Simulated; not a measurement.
[CoCl4(edt)]3- (C2H2Cl4CoS2³⁻), relaxed as a singlet with RKS PBE0-D4/def2-SVPD, starting from the GFN2-xTB (ALPB water) geometry. Force threshold 0.02 eV/Å.

A multiply charged anion in the gas phase is held together partly by the finite basis. The restricted singlet is unstable towards broken spin symmetry at other levels; at PBE0-D4/def2-SVPD this wasn't settled. The highest occupied level of the charge -3 singlet lies above zero (up to 5.81 eV). The electron is either unbound and held by the finite basis, or the level is raised by self-interaction error. The relaxation made no stability test and no search for a lower SCF solution. At PBE0-D4/def2-TZVPD a triplet of charge -3 lies 5.50 eV below the restricted singlet, each at its own geometry. That triplet is doubtful there (⟨S²⟩ 3.00, where a pure state has 2.00).

Start:

```xyz
11

Co   -0.275    0.623    1.079
Cl   -0.822   -1.347    2.072
Cl    0.276    2.585    0.074
S    -1.453    0.012   -0.771
C    -0.240   -0.811   -1.731
C     1.018   -0.956   -1.326
S     1.596   -0.341    0.209
H    -0.621   -1.177   -2.668
H     1.783   -1.455   -1.895
Cl    0.953    1.251    2.989
Cl   -2.217    1.617    1.968
```

(1) Estimate the energy that the relaxation releases and the steps that it takes.

(2) Does the start keep its bonding and symmetry?

(3) Predict the relaxed structure.

Answers

(1) 3.2 kcal/mol, in 7 steps; 49 s on 4 threads of Intel Xeon 6975P-C on a shared host. No frequencies were taken in this run, so the end may be a saddle point.

(2) By distances, no bond broke or formed. The bond that changes most is Co1–Cl3, from 2.27 to 2.36 Å (atoms count from 1). Point group C2v at the start, C2v at the end, both within 0.05 Å.

(3) 
```
atom   x (Å)   y (Å)   z (Å)
 Co1  -0.277   0.629   1.089
 Cl2  -0.843  -1.424   2.109
 Cl3   0.297   2.663   0.036
  S4  -1.476   0.023  -0.765
  C5  -0.256  -0.796  -1.711
  C6   1.022  -0.944  -1.300
  S7   1.612  -0.334   0.229
  H8  -0.572  -1.201  -2.684
  H9   1.749  -1.469  -1.937
Cl10   1.043   1.232   3.004
Cl11  -2.300   1.619   1.929
```
Bond lengths: 4 × Cl–Co 2.36 to 2.40 Å; 2 × C–S 1.75 Å; 2 × Co–S 2.29 Å; 1 × C–C 1.35 Å; 2 × C–H 1.10 Å.
